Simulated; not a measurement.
The numbers below are computed, except where a source is named.
Cf LXI, configuration [Kr] 4d2.

Code: a radial shooting solver on a logarithmic mesh with Libxc functionals. Model: scalar-relativistic Kohn-Sham, SCAN, spin-polarised, spherical densities, finite nucleus; open shells are filled with parallel spins first (spin-orbit coupling, left out, can overturn this in heavy ions); meta-GGA in the generalised Kohn-Sham scheme; Fermi nuclear charge, rms radius 5.84 fm (estimated from 0.836 A^(1/3) + 0.57 fm).

Energy parts (eV):
| part | energy |
|---|---|
| total | -816231.92 |
| kinetic | 1002626.19 |
| electron-nucleus | -1951820.73 |
| Hartree | 143499.54 |
| exchange-correlation | -10536.92 |

Orbitals (lengths in bohr, moments of r in powers of bohr; r(max) is where P^2 peaks; r(90%) holds 90 % of the orbital's charge):
[
 {"orbital": "1s up", "occ.": "1", "eigenvalue (eV)": "-139126.8", "r(max)": "0.007209", "r(90%)": "0.0231", "<r^4>": "1.390e-07", "<r^2>": "0.0002179"},
 {"orbital": "1s down", "occ.": "1", "eigenvalue (eV)": "-139126.6", "r(max)": "0.007209", "r(90%)": "0.0231", "<r^4>": "1.390e-07", "<r^2>": "0.0002179"},
 {"orbital": "2s up", "occ.": "1", "eigenvalue (eV)": "-29523.88", "r(max)": "0.04366", "r(90%)": "0.0814", "<r^4>": "0.00001831", "<r^2>": "0.003219"},
 {"orbital": "2s down", "occ.": "1", "eigenvalue (eV)": "-29520.74", "r(max)": "0.04365", "r(90%)": "0.0814", "<r^4>": "0.00001831", "<r^2>": "0.003219"},
 {"orbital": "2p up", "occ.": "3", "eigenvalue (eV)": "-24605.69", "r(max)": "0.03804", "r(90%)": "0.0808", "<r^4>": "0.00001783", "<r^2>": "0.002983"},
 {"orbital": "2p down", "occ.": "3", "eigenvalue (eV)": "-24602.60", "r(max)": "0.03804", "r(90%)": "0.0808", "<r^4>": "0.00001783", "<r^2>": "0.002983"},
 {"orbital": "3s up", "occ.": "1", "eigenvalue (eV)": "-10084.86", "r(max)": "0.1234", "r(90%)": "0.195", "<r^4>": "0.0006094", "<r^2>": "0.02016"},
 {"orbital": "3s down", "occ.": "1", "eigenvalue (eV)": "-10082.96", "r(max)": "0.1234", "r(90%)": "0.195", "<r^4>": "0.0006087", "<r^2>": "0.02015"},
 {"orbital": "3p up", "occ.": "3", "eigenvalue (eV)": "-8720.439", "r(max)": "0.1274", "r(90%)": "0.205", "<r^4>": "0.0007473", "<r^2>": "0.02197"},
 {"orbital": "3p down", "occ.": "3", "eigenvalue (eV)": "-8718.177", "r(max)": "0.1274", "r(90%)": "0.205", "<r^4>": "0.0007459", "<r^2>": "0.02195"},
 {"orbital": "3d up", "occ.": "5", "eigenvalue (eV)": "-7683.154", "r(max)": "0.1043", "r(90%)": "0.193", "<r^4>": "0.0005653", "<r^2>": "0.01821"},
 {"orbital": "3d down", "occ.": "5", "eigenvalue (eV)": "-7679.612", "r(max)": "0.1043", "r(90%)": "0.192", "<r^4>": "0.0005644", "<r^2>": "0.01820"},
 {"orbital": "4s up", "occ.": "1", "eigenvalue (eV)": "-4753.748", "r(max)": "0.2625", "r(90%)": "0.377", "<r^4>": "0.008828", "<r^2>": "0.07977"},
 {"orbital": "4s down", "occ.": "1", "eigenvalue (eV)": "-4741.163", "r(max)": "0.2624", "r(90%)": "0.377", "<r^4>": "0.008843", "<r^2>": "0.07982"},
 {"orbital": "4p up", "occ.": "3", "eigenvalue (eV)": "-4252.884", "r(max)": "0.2781", "r(90%)": "0.401", "<r^4>": "0.01120", "<r^2>": "0.08937"},
 {"orbital": "4p down", "occ.": "3", "eigenvalue (eV)": "-4240.602", "r(max)": "0.2780", "r(90%)": "0.401", "<r^4>": "0.01123", "<r^2>": "0.08946"},
 {"orbital": "4d up", "occ.": "2", "eigenvalue (eV)": "-3836.706", "r(max)": "0.2729", "r(90%)": "0.405", "<r^4>": "0.01143", "<r^2>": "0.08875"}
]

The highest occupied level is 4d up at -3836.7 eV. For comparison, the ionisation energy in NIST's Atomic Spectra Database is 3915 eV (theoretical). In exact Kohn-Sham theory the highest level is minus the ionisation energy, but local and semilocal functionals leave it too shallow, through self-interaction and a potential that decays too fast; potentials with the right tail come closer.

Empty levels of this run are not shown, since the potential may be unsettled where no density lies.

Cost: the run behind this needed 0.18 s (wall time) on one thread (processor not recorded).
